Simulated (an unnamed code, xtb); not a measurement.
One start, two levels: Ti(OH)4 (intended: SMILES [OH][Ti]([OH])([OH])[OH]), every atom displaced at random, sigma 0.10 A.

```xyz
9

Ti    -0.0695    -0.0937    -0.1904
O      0.1169     0.2788    -1.9140
H     -0.1591     0.9146    -2.2353
O      0.6784     1.4521     0.7508
H     -0.0688     1.7842     1.4269
O     -1.6295    -0.4054     0.4740
H     -1.8572    -1.3688     0.4786
O      1.0865    -1.2343     0.3491
H      1.9020    -1.3274     0.8604
```
Charge 0, spin multiplicity 1.

With GFN2-xTB in xtb the first stationary point (minimum) lies 51.4 kcal/mol below the start; the intended bonds are there; point group S4.

What does PBE0/def2-TZVP, restricted (unnamed code) give from the same start?

The same connectivity: the first stationary point (minimum) lies 61.4 kcal/mol below the start; the intended bonds are there; point group C1.
Bonds (Å): Ti1–O2 1.805, Ti1–O4 1.801, Ti1–O6 1.801, Ti1–O8 1.798, O2–H3 0.958, O4–H5 0.958, O6–H7 0.958, O8–H9 0.958; angles (°): O2–Ti1–O4 110.2, O2–Ti1–O6 110.4, O2–Ti1–O8 108.0, O4–Ti1–O6 107.1, O4–Ti1–O8 110.8, O6–Ti1–O8 110.3, Ti1–O2–H3 129.7, Ti1–O4–H5 129.2, Ti1–O6–H7 131.4, Ti1–O8–H9 130.8.  Bonds are judged by distance (1.2 times the sum of covalent radii, 1.32 for bridging hydrogen, 1.5 where pieces are held stiffly; atoms across a flat four-ring of two O, N, S or halogen bridges, and doubly bridged s-block atoms, are not joined).
